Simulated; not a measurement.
Nudged elastic band run: CH5BNO, charge +1

Input:

```yaml
crystal:
  periodic: [false, false, false]
  atoms:
    - { symbol: B, position_ang: [-0.076823, 1.016265, -0.914147] }
    - { symbol: "N", position_ang: [0.50488, -0.256162, -0.438269] }
    - { symbol: C, position_ang: [0.18267, -0.920912, 0.672526] }
    - { symbol: O, position_ang: [-0.71483, -0.557919, 1.542138] }
    - { symbol: H, position_ang: [0.33697, 1.459957, -1.925128] }
    - { symbol: H, position_ang: [-0.927466, 1.525142, -0.255287] }
    - { symbol: H, position_ang: [1.234889, -0.695289, -1.000795] }
    - { symbol: H, position_ang: [0.67729, -1.852116, 0.930232] }
    - { symbol: H, position_ang: [-1.217571, 0.281025, 1.388739] }
total_charge: 1
basis:
  gaussian: { orbitals: "6-31G" }
hamiltonian:
  xc: r2scan
neb:
  order_check: false
  images: 6
  f_tol: 0.05
  max_iterations: 60
  climbing: false
  final_atoms:
    - { symbol: B, position_ang: [-0.08546467, 1.01476223, -0.90037639] }
    - { symbol: "N", position_ang: [0.67320387, -0.23845179, -0.68595426] }
    - { symbol: C, position_ang: [0.6684771, -1.17859229, 0.2639597] }
    - { symbol: O, position_ang: [-0.40582807, -0.75311685, 1.31315352] }
    - { symbol: H, position_ang: [0.1587863, 1.64378516, -1.86804621] }
    - { symbol: H, position_ang: [-0.90484259, 1.34085649, -0.10033274] }
    - { symbol: H, position_ang: [1.36742082, -0.47696552, -1.40102937] }
    - { symbol: H, position_ang: [-0.47577644, -1.39253491, 2.05069002] }
    - { symbol: H, position_ang: [-0.99596732, 0.04024846, 1.32794472] }
  initial_path:
    images:
      - { positions_ang: [[-0.076823, 1.016265, -0.914147], [0.50488, -0.256162, -0.438269], [0.18267, -0.920912, 0.672526], [-0.71483, -0.557919, 1.542138], [0.33697, 1.459957, -1.925128], [-0.927466, 1.525142, -0.255287], [1.234889, -0.695289, -1.000795], [0.67729, -1.852116, 0.930232], [-1.217571, 0.281025, 1.388739]] }
      - { positions_ang: [[-0.07994783, 1.02132088, -0.91534135], [0.51872208, -0.24482663, -0.46859816], [0.21972839, -0.92856342, 0.62866752], [-0.66085579, -0.59880374, 1.50907679], [0.31576114, 1.4828889, -1.91875769], [-0.92459979, 1.51640926, -0.25123357], [1.24530641, -0.66113366, -1.04879411], [0.53758498, -1.82259307, 1.09206566], [-1.17169059, 0.23529248, 1.37292392]] }
      - { positions_ang: [[-0.08307267, 1.02637676, -0.9165357], [0.53256417, -0.23349126, -0.49892731], [0.25678677, -0.93621483, 0.58480904], [-0.60688158, -0.63968849, 1.47601558], [0.29455229, 1.5058208, -1.91238739], [-0.92173359, 1.50767651, -0.24718015], [1.25572383, -0.62697833, -1.09679322], [0.39787996, -1.79307014, 1.25389931], [-1.12581018, 0.18955997, 1.35710883]] }
      - { positions_ang: [[-0.0861975, 1.03143265, -0.91773005], [0.54640625, -0.22215588, -0.52925647], [0.29384516, -0.94386625, 0.54095056], [-0.55290737, -0.68057323, 1.44295437], [0.27334343, 1.5287527, -1.90601708], [-0.91886738, 1.49894377, -0.24312672], [1.26614124, -0.59282299, -1.14479233], [0.25817495, -1.7635472, 1.41573297], [-1.07992977, 0.14382745, 1.34129375]] }
      - { positions_ang: [[-0.08743202, 1.03121796, -0.91576282], [0.57045252, -0.21962585, -0.56464008], [0.36324617, -0.98067772, 0.48258395], [-0.50876424, -0.70845864, 1.4102423], [0.24788862, 1.55501386, -1.89786254], [-0.91563546, 1.47261727, -0.2209904], [1.28507436, -0.56163392, -1.20196867], [0.09345117, -1.69789276, 1.5757984], [-1.0482721, 0.1094308, 1.33260885]] }
      - { positions_ang: [[-0.08677624, 1.02573272, -0.91063401], [0.60470297, -0.22590117, -0.60507814], [0.46498982, -1.04664924, 0.4097092], [-0.47445218, -0.72334471, 1.37787937], [0.21818785, 1.5846043, -1.88792376], [-0.91203784, 1.42869701, -0.18077118], [1.31252318, -0.53341112, -1.26832224], [-0.09629137, -1.59610681, 1.73409561], [-1.03083718, 0.08637002, 1.33105414]] }
      - { positions_ang: [[-0.08612045, 1.02024748, -0.9055052], [0.63895342, -0.23217648, -0.6455162], [0.56673346, -1.11262076, 0.33683445], [-0.44014012, -0.73823078, 1.34551645], [0.18848707, 1.61419473, -1.87798498], [-0.90844022, 1.38477675, -0.14055196], [1.339972, -0.50518832, -1.3346758], [-0.28603391, -1.49432086, 1.89239282], [-1.01340225, 0.06330924, 1.32949943]] }
      - { positions_ang: [[-0.08546467, 1.01476223, -0.90037639], [0.67320387, -0.23845179, -0.68595426], [0.6684771, -1.17859229, 0.2639597], [-0.40582807, -0.75311685, 1.31315352], [0.1587863, 1.64378516, -1.86804621], [-0.90484259, 1.34085649, -0.10033274], [1.36742082, -0.47696552, -1.40102937], [-0.47577644, -1.39253491, 2.05069002], [-0.99596732, 0.04024846, 1.32794472]] }
```

Launched with:

```bash
$ dft run input.yaml --threads 1 --pin off --max-ram 2048MiB --backend cpu --events-out ev --progress --plain --runs-dir out
```

Output, in part (warnings, iteration lines, the closing report on the highest movable image, with atoms numbered from 0; the dipole of an ion depends on the origin):

```
NEB end point (image 0): max|allowed force component| = 1.029e-2 eV/Å (the criterion of neb.relax_end_points is 1.000e-2)
NEB end point (image 7): max|allowed force component| = 1.288e-2 eV/Å (the criterion of neb.relax_end_points is 1.000e-2)
NEB iter   1: max|band force component| = 4.815e0 eV/Å  barrier→ = 4.4040 eV  barrier← = 1.6318 eV  Δτ_max = 0.1237 Å  (186 SCF iters)
NEB iter   2: max|band force component| = 1.996e0 eV/Å  barrier→ = 4.1207 eV  barrier← = 1.3486 eV  Δτ_max = 0.1102 Å  (164 SCF iters)
NEB iter   3: max|band force component| = 5.413e-1 eV/Å  barrier→ = 4.0342 eV  barrier← = 1.2620 eV  Δτ_max = 0.1674 Å  (165 SCF iters)
NEB iter   4: max|band force component| = 7.758e-1 eV/Å  barrier→ = 4.1055 eV  barrier← = 1.3334 eV  Δτ_max = 0.0841 Å  (162 SCF iters)
NEB iter   5: max|band force component| = 1.176e0 eV/Å  barrier→ = 4.0854 eV  barrier← = 1.3132 eV  Δτ_max = 0.0422 Å  (161 SCF iters)
NEB iter   6: max|band force component| = 6.678e-1 eV/Å  barrier→ = 4.0287 eV  barrier← = 1.2565 eV  Δτ_max = 0.0422 Å  (159 SCF iters)
NEB iter   7: max|band force component| = 2.501e-1 eV/Å  barrier→ = 3.9880 eV  barrier← = 1.2158 eV  Δτ_max = 0.0229 Å  (162 SCF iters)
NEB iter   8: max|band force component| = 1.339e-1 eV/Å  barrier→ = 3.9812 eV  barrier← = 1.2090 eV  Δτ_max = 0.0630 Å  (152 SCF iters)
NEB iter   9: max|band force component| = 2.040e-1 eV/Å  barrier→ = 4.0009 eV  barrier← = 1.2287 eV  Δτ_max = 0.0110 Å  (159 SCF iters)
NEB iter  10: max|band force component| = 1.851e-1 eV/Å  barrier→ = 4.0021 eV  barrier← = 1.2300 eV  Δτ_max = 0.0029 Å  (158 SCF iters)
NEB iter  11: max|band force component| = 1.244e-2 eV/Å  barrier→ = 4.0026 eV  barrier← = 1.2304 eV  Δτ_max = 0.0000 Å  (278 SCF iters)
Total energy: -5315.73369306 eV, -195.3496100864 hartree
Atom 0 at    -0.064931     1.056427    -0.968801 Å, force    -0.008707     0.043696    -0.032686 eV/Å
Atom 1 at     0.624729    -0.214689    -0.639278 Å, force     0.015260     0.104452    -0.127301 eV/Å
Atom 2 at     0.467660    -1.020636     0.384217 Å, force     0.359530    -0.137742    -0.354484 eV/Å
Atom 3 at    -0.527754    -0.682866     1.406723 Å, force     0.207473    -0.208079    -0.073029 eV/Å
Atom 4 at     0.261636     1.588045    -1.969143 Å, force    -0.022034     0.053625    -0.015318 eV/Å
Atom 5 at    -0.891731     1.454464    -0.215958 Å, force    -0.007680    -0.004425     0.007564 eV/Å
Atom 6 at     1.344992    -0.569240    -1.273138 Å, force     0.014139     0.091598    -0.114008 eV/Å
Atom 7 at    -0.010780    -1.639901     1.655187 Å, force    -0.689501     0.317356     0.628741 eV/Å
Atom 8 at    -1.203811     0.028388     1.620199 Å, force     0.131520    -0.260481     0.080521 eV/Å
Dipole moment:    -0.146906     0.017699     0.181356 e Å
```

The run converged. Neighbouring images differ by up to 1.8 eV, so the band resolves the path poorly. No image climbed, so the highest image needn't sit at the top of the path. The orbitals stay closed-shell, which can raise the energy where a bond breaks towards radicals; this wasn't checked here. Limits of this set-up: no polarisation functions.

Final band (atoms are numbered from 1 in the order of the input):

| image | path coordinate (Å) | energy (kJ/mol) | C3–H8 (Å) | O4–H8 (Å) |
| --- | --- | --- | --- | --- |
| 0 | 0.00 | 0.0 | 1.09 | 2.00 |
| 1 | 0.33 | 34.3 | 1.09 | 1.83 |
| 2 | 0.67 | 152.7 | 1.13 | 1.60 |
| 3 | 1.00 | 326.6 | 1.27 | 1.36 |
| 4 | 1.33 | 386.2 | 1.49 | 1.12 |
| 5 | 1.66 | 312.0 | 1.78 | 0.99 |
| 6 | 2.00 | 272.8 | 2.05 | 0.98 |
| 7 | 2.33 | 267.5 | 2.13 | 0.98 |

The run took 70 s on 1 thread of AMD EPYC 9R45 96-Core Processor (Zen 5), with other jobs on the host, peak memory 0.13 GiB.
